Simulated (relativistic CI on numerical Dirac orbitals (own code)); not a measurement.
# Energy levels of Ni XI

Computed by Dirac-Coulomb-Breit CI, orbitals from a KLI potential per configuration, a model potential for QED, valence Slater integrals scaled by 0.9, P86 correlation estimate, and configurations built on the next ion tied to the tabulated ionisation energy (semi-empirical) (own radial code, finite nucleus).

Configurations in the expansion (outside the closed core [Ne]): 3s2 3p6, 3s2 3p5 3d, 3s2 3p5 4s, 3s2 3p5 4p, 3s2 3p5 4d, 3s2 3p5 5s, 3s2 3p5 4f, 3s2 3p4 3d2, 3s 3p6 3d, 3p6 3d2, 3s 3p5 3d2, 3s2 3p4 3d 4s, 3s2 3p4 3d 4p, 3s 3p5 3d 4s, 3s 3p6 4s, 3s 3p5 3d 4p, 3s 3p6 4p, 3p6 3d 4s, 3s2 3p5 5p, 3s 3p6 4d, 3s2 3p4 4s2, 3p6 3d 4p, 3s2 3p5 5d, 3s2 3p4 4s 4p. Levels of other configurations are missing.

```csv
No.,Configuration,Term,J,E (eV),%,Landé g
1,3s2 3p6,1S,0,0.000,97,
2,3s2 3p5 3d,3P°,0,56.943,99,
3,3s2 3p5 3d,3P°,1,57.408,98,1.487
4,3s2 3p5 3d,3P°,2,58.381,95,1.483
5,3s2 3p5 3d,3F°,4,60.080,99,1.250
6,3s2 3p5 3d,3F°,3,60.574,89,1.087
7,3s2 3p5 3d,3F°,2,61.375,83,0.732
8,3s2 3p5 3d,3D°,3,63.867,65,1.218
9,3s2 3p5 3d,1D°,2,64.448,57,0.989
10,3s2 3p5 3d,3D°,1,64.845,97,0.513
11,3s2 3p5 3d,3D°,2,65.386,62,1.126
12,3s2 3p5 3d,1F°,3,65.871,59,1.110
13,3s2 3p5 3d,1P°,1,83.816,99,0.998
14,3s 3p6 3d‡,3D,1,109.534,76,0.498
15,3s 3p6 3d‡,3D,2,109.701,76,1.165
16,3s 3p6 3d‡,3D,3,109.997,77,1.333
17,3s 3p6 3d‡,1D,2,112.438,71,1.000
18,3p4(3P) 3d2(3P)‡,5S,2,120.535,94,1.974
19,3p4(3P) 3d2(3F)‡,5D,0,120.864,93,
20,3p4(3P) 3d2(3F)‡,5D,1,120.905,89,1.405
21,3p4(3P) 3d2(3F)‡,5D,2,120.975,77,1.428
22,3p4(3P) 3d2(3F)‡,5D,3,121.032,71,1.426
23,3p4(3P) 3d2(3F)‡,5D,4,121.142,71,1.451
24,3p4(3P) 3d2(3F)‡,5F,5,122.037,85,1.378
25,3p4(3P) 3d2(3F)‡,5F,4,122.258,60,1.369
26,3p4(3P) 3d2(3F)‡,5F,3,122.425,63,1.292
27,3p4(3P) 3d2(3F)‡,5F,2,122.514,77,1.059
28,3p4(3P) 3d2(3F)‡,5F,1,122.590,93,0.095
29,3p4(3P) 3d2(3F)‡,5G,6,123.451,97,1.328
30,3p4(3P) 3d2(3F)‡,5G,5,124.226,83,1.273
31,3p4(3P) 3d2(3F)‡,5G,4,124.638,86,1.163
32,3p4(3P) 3d2(3F)‡,5G,3,124.898,91,0.938
33,3p4(3P) 3d2(3F)‡,5G,2,125.023,93,0.372
34,3p4(3P) 3d2(1D)‡,3P,0,125.263,88,
35,3p4(3P) 3d2(1D)‡,3P,1,125.542,92,1.481
36,3p4(3P) 3d2(1D)‡,3P,2,125.556,78,1.364
37,3p4(3P) 3d2(3F)‡,3F,2,126.209,82,0.789
38,3p4(3P) 3d2(3F)‡,3F,3,126.996,89,1.084
39,3p4(3P) 3d2(1G)‡,3G,4,127.117,77,1.059
40,3p4(3P) 3d2(1G)‡,3G,5,127.183,89,1.199
41,3p4(3P) 3d2(1D)‡,3F,4,127.502,88,1.226
42,3p4(3P) 3d2(1G)‡,3G,3,128.069,96,0.762
43,3p4(3P) 3d2(1D)‡,3F,3,128.652,41,1.212
44,3p4(3P) 3d2(1D)‡,3F,4,128.803,86,1.261
45,3p4(3P) 3d2(3F)‡,1D,2,129.161,69,0.945
```

Energies count from the lowest computed level; ° marks odd parity. Percentages are summed over parent terms; the parents shown are those of the largest component, closed shells are left out there. ‡ marks configurations that were not tied to measured data.

The mean weight of the leading LS term, summed over parents, in these 45 levels is 82 %, and that of the leading jj configuration (from the same eigenvectors) 52 %, so LS coupling describes them better.

Configurations that consist of the next ion and one excited electron were tied to the tabulated ionisation energy; Rydberg ones are usually within 1,000 to 3,000 cm⁻¹ and the lowest ones within about 6,000 (9,000 in d shells), while levels on excited terms of the next ion carry the error of that term, and the other configurations can be misplaced by 10,000 cm⁻¹ or more. Rates follow the energies as ν³ (E1, M1) or ν⁵ (E2), so rates, branching and lifetimes can be off by large factors.

LS names give the leading component of a level, which can be under half, so a name can repeat, a term be missing and a line seem to break the LS rules.

Timing: the run behind this took 1.3 s of wall time on one thread (processor not recorded).
